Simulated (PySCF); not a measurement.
Two species compared at the same levels of theory.

First species: C4H11F3N2Si.
Structure used (GFN2-xTB), in Å, numbered top down from 1:
```
atom  x, y, z in Å
N1     3.7534   -0.3763    0.4746
C2     2.3774   -0.5881    0.0630
C3     1.6556    0.6688   -0.4373
Si4   -0.1450    0.3662   -0.9470
N5    -0.9040   -0.2678    0.4744
C6    -2.2335   -0.7889    0.4665
C7    -3.3002    0.3042    0.5404
F8    -4.5319   -0.2032    0.7047
F9    -3.3416    1.0626   -0.5634
F10   -3.0880    1.1390    1.5697
H11    3.7934    0.3065    1.2249
H12    4.2981   -0.0105   -0.2998
H13    1.8420   -1.0064    0.9184
H14    2.3858   -1.3421   -0.7276
H15    2.1965    1.0659   -1.2981
H16    1.7076    1.4380    0.3374
H17   -0.7224    1.6058   -1.4827
H18   -0.2760   -0.7139   -1.9291
H19   -0.6707    0.1535    1.3620
H20   -2.4044   -1.4569    1.3189
H21   -2.4009   -1.3394   -0.4610
```

Second species: C5H10O2.
SMILES: `CCCC(=O)OC`

Levels: PBE0/pcSseg-1 for HOMO energy, LUMO energy and HOMO–LUMO gap. Geometries: GFN2-xTB. Each species is one conformer at its optimised geometry, gas phase, non-relativistic unless stated. Electronic properties by PySCF.

Dipoles, sizes and rotational constants follow the conformer. The torsions of the flexible species, by atom-mapped SMILES:
- `[CH3:1][CH2:2][CH2:3][C:4](=[O:5])[O:6][CH3:7]`: C1–C2–C3–C4 -65°, C2–C3–C4–O5 -60°, C3–C4–O6–C7 -179°

The conformers of `NCC[SiH2]NCC(F)(F)F` aren't listed.

Values for the first species:

```
HOMO energy   : -6.71 eV
LUMO energy   : 0.78 eV
HOMO–LUMO gap : 7.49 eV
```

Problem. Estimate the same properties for the second species, and the change in each.

Solution. 
```json
{"property": "HOMO energy", "first": "-6.71 eV", "second": "-7.90 eV", "second less first": "-1.19 eV"}
{"property": "LUMO energy", "first": "0.78 eV", "second": "0.37 eV", "second less first": "-0.41 eV"}
{"property": "HOMO–LUMO gap", "first": "7.49 eV", "second": "8.27 eV", "second less first": "+0.78 eV"}
```

Time and hardware: of two timed runs behind this (PBE0/pcSseg-1 NMR shielding; inputs of 17 to 21 atoms), the shorter took 32 s of wall time and the longer 76 s, on one thread of Intel Xeon Platinum 8259CL (where recorded). Some hosts were shared, so the times are rough.
